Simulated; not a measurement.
All-electron atom: Po3+ in [Hg] 6p0.5 6d0.5 (fractional occupations, a model configuration). All-electron calculation, Dirac Kohn-Sham, exchange-only LDA, spin-unpolarised, spherical densities, finite nucleus; open shells fill j = l - 1/2 first; Fermi nuclear charge, rms radius 5.5628 fm. Program: a radial shooting solver on a logarithmic mesh with Libxc functionals.

Unscreened Slater integrals over Kohn-Sham orbitals (eV). Large and small components are both included. Empty in this configuration: 6p3/2.

integral           value
F0(6d3/2,6d3/2)   7.2125
F2(6d3/2,6d3/2)   3.9361
F0(6d3/2,6p1/2)   8.3955
G1(6d3/2,6p1/2)   3.5892
F0(6d3/2,6s1/2)   8.6183
G2(6d3/2,6s1/2)   1.9829
F0(6d3/2,5d5/2)   9.1379
F2(6d3/2,5d5/2)   2.0683
G2(6d3/2,5d5/2)  0.54828
G4(6d3/2,5d5/2)  0.46067
F0(6d3/2,6p3/2)   8.2023
F2(6d3/2,6p3/2)   4.0135
G1(6d3/2,6p3/2)   4.3729
G3(6d3/2,6p3/2)   2.7726
F0(6p1/2,6p1/2)   11.107
F0(6p1/2,6s1/2)   11.799
G1(6p1/2,6s1/2)   8.0110
F0(6p1/2,5d5/2)   13.351
G3(6p1/2,5d5/2)   1.8584
F0(6p1/2,6p3/2)   10.547
G2(6p1/2,6p3/2)   5.6108
F0(6s1/2,6s1/2)   12.692
F0(6s1/2,5d5/2)   14.871
G2(6s1/2,5d5/2)   3.1659
F0(6s1/2,6p3/2)   11.099
G1(6s1/2,6p3/2)   6.7065
F0(5d5/2,5d5/2)   20.759
F2(5d5/2,5d5/2)   10.913
F4(5d5/2,5d5/2)   7.3269
F0(5d5/2,6p3/2)   12.292
F2(5d5/2,6p3/2)   4.0472
G1(5d5/2,6p3/2)   1.4420
G3(5d5/2,6p3/2)   1.2914
F0(6p3/2,6p3/2)   10.090
F2(6p3/2,6p3/2)   5.5531

Timing: the calculation behind this took 0.32 s (wall time) on one thread (processor not recorded).
